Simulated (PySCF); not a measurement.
Compound: C3H6BBr.
Structure used (PBE0-D3(BJ)/def2-SVP), in Å, numbered top down from 1:
```
atom  x, y, z in Å
C1     1.2079    0.2789    0.0390
C2     0.0869   -0.3922    0.3055
C3    -1.0931   -0.4891   -0.6044
B4    -2.4857   -0.0011   -0.0973
Br5   -2.8443    0.3682    1.7398
H6     1.3491    0.8125   -0.9069
H7     2.0278    0.3230    0.7602
H8    -0.0065   -0.9047    1.2704
H9    -0.8949   -0.0226   -1.5858
H10   -1.3024   -1.5544   -0.8545
H11   -3.4227    0.1202   -0.8467
```

Level: CAM-B3LYP/def2-SVPD in PySCF, non-relativistic, on one gas-phase PBE0-D3(BJ)/def2-SVP geometry that isn't relaxed in the solvent. The solvent is an IEF-PCM continuum (van der Waals radii × 1.2). The model holds no explicit solvent molecules, cavitation or dispersion. Spin–orbit coupling is left out although an atom past zinc is present.

Gas phase at CAM-B3LYP/def2-SVPD: HOMO -8.79 eV, LUMO -0.35 eV, dipole 1.27 D.

Question: What does the continuum do to the energy, the frontier levels and the dipole at CAM-B3LYP/def2-SVPD in acetonitrile and dimethylsulfoxide?

Answer: 
```csv
solvent,ε,E(solvent) − E(gas) (kcal/mol),polarisation term (kcal/mol),distortion of the solute (kcal/mol),HOMO (eV),LUMO (eV),dipole (D)
acetonitrile,35.69,-2.34,-2.69,0.35,-8.71,-0.20,1.79
dimethylsulfoxide,46.83,-2.37,-2.73,0.36,-8.71,-0.20,1.79
```

The polarisation term is half the interaction of the solute with the surface charges that it induces; the rest is the cost of distorting the solute's density. The sum is the electrostatic part of solvation alone. From acetonitrile to dimethylsulfoxide the lowering changes by a factor 1.01, Onsager's factor (ε − 1)/(2ε + 1) by 1.01 and ε itself by 1.3.

Question: Which radius a makes the point-dipole formula ΔE = −[(ε − 1)/(2ε + 1)]·μ²/a³ give the value in dimethylsulfoxide, with the gas-phase dipole?

Answer: μ = 0.501 au and |ΔE| = 0.00378 Eh give a = 1.68 Å; the farthest nucleus lies 2.87 Å from the centroid of the nuclei, so such a sphere wouldn't even hold the nuclei. The formula assumes a rigid point dipole at the centre of a sphere.

Question: Give the dipole vector in the frame of the coordinates (D, pointing from negative to positive charge), gas and dimethylsulfoxide.

Answer: Gas (0.42, -0.52, -1.08), solvent (0.45, -0.77, -1.56). Its length changes by +41 % and its direction by 5°.

Question: How does the static polarisability (CAM-B3LYP/def2-SVPD, frozen core, with the continuum's full static response) change?

Answer: 
| medium | isotropic (au) | principal values (au) | ⟨r²⟩ of the electrons (bohr²) |
| --- | --- | --- | --- |
| gas | 72.7 | 57.6, 72.6, 88.0 | 908.3 |
| acetonitrile | 98.1 | 80.2, 99.6, 114.6 | 908.1 |
| dimethylsulfoxide | 98.5 | 80.5, 100.0, 114.9 | 908.1 |

The isotropic value in dimethylsulfoxide is 1.35 times the gas-phase one; no cavity-field correction is applied. ⟨r²⟩ is taken about the centre of nuclear charge.

Time and hardware: 3 timed runs behind this (TDDFT CAM-B3LYP/def2-SVPD; inputs of 11 atoms) took 21 to 31 s of wall time each, on one thread of Arm Neoverse V1. The hosts were shared, so the times are rough.
